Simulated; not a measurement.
Reactions of `C[SiH]([GaH2])[GeH2][GeH3]`.

Computed with an electronic-structure code on PBE0-D4/def2-TZVP structures; ΔE is electronic, products minus reactants. CBS: MP2 limit from def2 TZ/QZ plus the TZ coupled-cluster correction, frozen cores. This one scheme is used for every species, atoms too. Open shells (•) are unrestricted, without spin–orbit coupling. Spin–orbit coupling would lower the free atoms: a little for C, Si; clearly for Ga, Ge. Bonds to Ga, Ge are less sure, by a few kJ/mol each and by 10 to 20 or more in all where they break to atoms, as the def2 sets lack core-valence functions. Scalar relativity is left out up to krypton. One conformer a species, not always the lowest.

| reaction | CCSD(T)/def2-SVP (eV) |
| --- | --- |
| `C[SiH]([GaH2])[GeH2][GeH3]` + NH₃ → `C[SiH](N)[GaH2]` + digermane | -0.05 |
| `C[SiH]([GaH2])[GeH2][GeH3]` + H₂O → `[OH][GeH2][GeH3]` + `C[SiH2][GaH2]` | 0.11 |
| `C[SiH]([GaH2])[GeH2][GeH3]` + H₂O → `C[SiH](O)[GaH2]` + digermane | -0.44 |
| `C[SiH]([GaH2])[GeH2][GeH3]` + HCl → `[Cl][GeH2][GeH3]` + `C[SiH2][GaH2]` | -0.37 |
| `C[SiH]([GaH2])[GeH2][GeH3]` + `[SiH3][GeH3]` → `[GeH3][SiH2][GeH2][GeH3]` + `C[SiH2][GaH2]` | 0.04 |
| `C[SiH]([GaH2])[GeH2][GeH3]` + H₂ → `C[SiH2][GaH2]` + digermane | 0.00 |
| `C[SiH]([GaH2])[GeH2][GeH3]` + `[SiH3][GeH3]` → `[SiH3][GeH2][GeH2][GeH3]` + `C[SiH2][GaH2]` | -0.09 |
| `C[SiH]([GaH2])[GeH2][GeH3]` → C• + Ga• + 2 Ge• + 11 H• + Si• | 44.94 |
| `C[SiH]([GaH2])[GeH2][GeH3]` + CH₄ → `[CH3][GeH2][GeH3]` + `C[SiH2][GaH2]` | 0.55 |

(1) Give the CCSD(T)/CBS values in the same order. (An estimate is asked.)

Largest T1 diagnostic: 0.013, for Ga•.

## Answers

(1) The calculation gave: -0.04, 0.26, -0.43, -0.33, 0.05, 0.18, -0.09, 47.85, 0.57 eV.

Wall-clock times of runs on species here (2 to 16 atoms): CCSD(T)/def2-SVP single point (16 runs), 0.1 to 13 s each on 2 to 4 threads, plus one NVIDIA H100 GPU for 3 of the runs; PBE0-D4/def2-TZVP vibrational analysis (16 runs), 0.15 s to 5.2 min each on 2 to 4 threads, plus one NVIDIA H100 GPU for 3 of the runs. They ran on AMD EPYC 7R13 or Arm Neoverse V1 (where recorded). Some hosts and some GPUs were shared, so the times are rough. The program was a development build.
